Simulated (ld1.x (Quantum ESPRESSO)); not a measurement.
**Logarithmic derivatives: Es, PAW**

Es, PAW, made with ld1.x (Quantum ESPRESSO) 7.5 (LDA (PZ), fully relativistic). Core [Xe] 4f14 5d10, reference 5f11 6s2 6p6 6d0 7s2 7p0. Waves: 6s (bound): rcut 1.65, rcutus 1.70 bohr; 7s (bound): rcut 1.65, rcutus 1.70 bohr; 6p (bound): rcut 2.15, rcutus 2.35 bohr; 7p (bound, empty): rcut 2.15, rcutus 2.35 bohr; 6d (bound, empty): rcut 3.65, rcutus 4.40 bohr; 6d channel at 1 Ry: rcut 3.65, rcutus 4.40 bohr; 5f (bound): rcut 0.80, rcutus 1.05 bohr; 5f channel at -0.05 Ry: rcut 0.80, rcutus 1.05 bohr. Local part: all-electron potential smoothed inside 2.95 bohr (lloc = -2). Core correction: a·sin(br)/r model core, default radius (ld1.x builds one for every PAW set, though the input has nlcc=.false.). Augmentation charge: PSQ, radius 0.70 bohr.

Open shells are filled in proportion to 2j + 1 (rel_dist='average').

The phase is arctan(r·u′/u) with u = r·R(r), unwrapped; energies in Ry, scanned from -6 to 5 Ry. A pole is an energy at which the radial function vanishes at the test radius. The pseudo phase is shifted by a multiple of π to meet the all-electron one at the reference energy, and phase errors are pseudo minus all-electron; the curves can meet again beyond the range given. Levels narrower than the energy grid can be missing from the lists of poles.

```tsv
channel	radius (bohr)	reference energy (Ry)	poles, all-electron	poles, pseudo	unbroken range about the reference energy with phases within 0.05 rad	phase error 1 Ry above the reference energy (rad)
s	4.76	-0.31	-0.03, 2.36	-0.03, 2.35	below 3.7	-0.001
p1/2	4.76	-0.10	0.44, 2.97	0.44, 2.98	below 4.5	+0.000
d3/2	4.76	-0.08	0.07, 1.81, 4.82	0.07, 1.74, 4.52	below 2.2	-0.001
d5/2	4.76	-0.05	0.13, 1.91, 4.96	0.13, 1.79, 4.32	below 2.0	-0.001
f5/2	4.76	-0.41	1.41, 3.71	1.41, 3.77	below 2.3	-0.000
f7/2	4.76	-0.28	-0.26, 1.43, 3.75	-0.26, 1.43, 3.83	below 2.3	+0.001
```

The ghost test of this file was not conclusive.

Phases in the f7/2 channel:

| E (Ry) | all-electron | pseudo |
| --- | --- | --- |
| -6.00 | 1.487 | 1.487 |
| -5.48 | 1.483 | 1.483 |
| -4.96 | 1.479 | 1.479 |
| -4.44 | 1.474 | 1.474 |
| -3.92 | 1.468 | 1.468 |
| -3.40 | 1.461 | 1.461 |
| -2.88 | 1.453 | 1.453 |
| -2.36 | 1.442 | 1.442 |
| -1.84 | 1.427 | 1.427 |
| -1.32 | 1.405 | 1.405 |
| -0.80 | 1.371 | 1.371 |
| -0.28 | -0.536 | -0.536 |
| 0.24 | -2.037 | -2.037 |
| 0.76 | -3.998 | -3.998 |
| 1.28 | -4.659 | -4.658 |
| 1.80 | -4.830 | -4.828 |
| 2.32 | -5.374 | -5.323 |
| 2.84 | -7.622 | -7.601 |
| 3.36 | -7.798 | -7.789 |
| 3.88 | -7.869 | -7.860 |
| 4.40 | -7.938 | -7.919 |
| 4.92 | -8.099 | -8.020 |

The calculation behind this took 2.8 s of wall time on one thread (processor not recorded).
